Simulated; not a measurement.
A set of 12 reactions (hydrogenolysis), with CCSD(T)/CBS values in kJ/mol:

```json
{"reaction": "`FCOCC(F)F` + H₂ → `COCF` + `FCF`", "ΔE": "-35.9"}
{"reaction": "`[CH3][AlH][CH2][TeH]` + H₂ → H₂Te + `[CH3][AlH][CH3]`", "ΔE": "-20.1"}
{"reaction": "`CCC(C)Cl` + H₂ → `CCCCl` + CH₄", "ΔE": "-54.4"}
{"reaction": "`[NH2][Ge]([F])([F])[Cl]` + H₂ → `[F][GeH]([F])[Cl]` + NH₃", "ΔE": "3.5"}
{"reaction": "`C[CH2][Ge][OH]` + H₂ → `[OH][GeH]` + `CC`", "ΔE": "-24.6"}
{"reaction": "`C[O][Mg][SH]` + H₂ → `[MgH][SH]` + CH₃OH", "ΔE": "104.0"}
{"reaction": "`[CH3][Al]([CH3])[SnH3]` + H₂ → `[CH3][AlH][CH3]` + `[SnH4]`", "ΔE": "35.6"}
{"reaction": "`C/C=N/C(=O)O` + H₂ → `O=CO` + `CC=N`", "ΔE": "-29.0"}
{"reaction": "`CB(N)[SiH2][SiH3]` + H₂ → `CBN` + `[SiH3][SiH3]`", "ΔE": "-30.1"}
{"reaction": "`N=[C](N)[AlH][F]` + H₂ → `N=[CH][AlH][F]` + NH₃", "ΔE": "-18.3"}
{"reaction": "`[NH2][Ge]([F])([F])[Cl]` + H₂ → `[NH2][GeH]([F])[Cl]` + H–F", "ΔE": "40.0"}
{"reaction": "`C=C(C)CC` + H₂ → `C=C(C)C` + CH₄", "ΔE": "-69.8"}
```

Calculated with an electronic-structure code (gas phase, PBE0-D4/def2-TZVP geometries, no zero-point term in ΔE). CCSD(T)/CBS adds triple-zeta CCSD(T) − MP2 to the extrapolated MP2 energy (def2 sets, frozen cores). This one scheme is used for every species. Functionals use def2-TZVPP. B3LYP here is the variant with VWN-RPA as its local correlation; programs differ in this. def2 core potentials past Kr. For Ge, Mg, Sn, Te outer-core shells are correlated without core-valence functions, which leaves a few kJ/mol of doubt a bond. Scalar relativity is left out up to krypton. Each species was taken in one conformer, which may not be the lowest. Close contacts that the SMILES don't draw, and that count in the energies: Te···Al 2.86 Å in `[CH3][AlH][CH2][TeH]`.

Problem. Give the mean, mean absolute and largest difference (level minus CCSD(T)/CBS, kJ/mol) for: r2SCAN-D4, PBE0-D4, B3LYP-D4, B2PLYP, r2SCAN, PBE0, B3LYP, CCSD/def2-TZVPP, CCSD(T)/def2-TZVPP, HF/def2-QZVPP, SCS-MP2/def2-QZVPP, HF/CBS(def2), MP2/CBS(def2), CCSD/CBS(def2). (Estimate.)

Solution. The calculation gave: 
| level | mean | mean absolute | largest |
| --- | --- | --- | --- |
| r2SCAN-D4 | 2.6 | 6.1 | 19.8 |
| PBE0-D4 | -1.9 | 6.2 | -16.7 |
| B3LYP-D4 | -2.8 | 6.3 | -12.9 |
| B2PLYP | -6.6 | 8.4 | -17.9 |
| r2SCAN | 1.0 | 6.4 | 18.6 |
| PBE0 | -7.0 | 9.0 | -18.7 |
| B3LYP | -12.0 | 13.1 | -28.6 |
| CCSD/def2-TZVPP | -7.7 | 8.1 | -18.6 |
| CCSD(T)/def2-TZVPP | -2.8 | 3.9 | -9.6 |
| HF/def2-QZVPP | -23.6 | 24.7 | -49.5 |
| SCS-MP2/def2-QZVPP | -1.3 | 3.4 | -6.9 |
| HF/CBS(def2) | -23.6 | 24.7 | -49.4 |
| MP2/CBS(def2) | 5.9 | 5.9 | 12.3 |
| CCSD/CBS(def2) | -4.9 | 4.9 | -9.8 |

The largest T1 diagnostic in the set is 0.016, for `O=CO` (customary mark 0.02).

CCSD(T)/CBS is a level of theory with its own doubt, and the functionals carry their triple-zeta basis error, so these figures describe this set and don't rank the functionals.

Wall times of runs on species here (2 to 15 atoms): PBE0-D4/def2-TZVPP single point (33 runs), 0.05 to 7 s each on 2 to 4 threads, plus one NVIDIA H100 GPU for one of the runs; B3LYP-D4/def2-TZVPP single point (33 runs), 0.1 to 11 s each on 2 to 4 threads, plus one NVIDIA H100 GPU for one of the runs; CCSD(T)/def2-QZVPP single point (13 runs), 0.15 s to 8 min each on 2 threads, plus one NVIDIA H100 GPU for 3 of the runs; PBE0-D4/def2-TZVP relaxation (33 runs), 0.15 s to 1.7 min each on 2 to 4 threads, plus one NVIDIA H100 GPU for one of the runs; CCSD(T)/def2-TZVPP single point (33 runs), 0.1 s to 15 min each on 2 to 4 threads, plus one NVIDIA H100 GPU for one of the runs; PBE0-D4/def2-TZVP vibrational analysis (29 runs), 0.15 s to 4.4 min each on 2 to 4 threads. They ran on various AMD EPYC, Arm Neoverse and Intel Xeon processors (where recorded). Some hosts and some GPUs were shared, so the times are rough. The program was a development build.
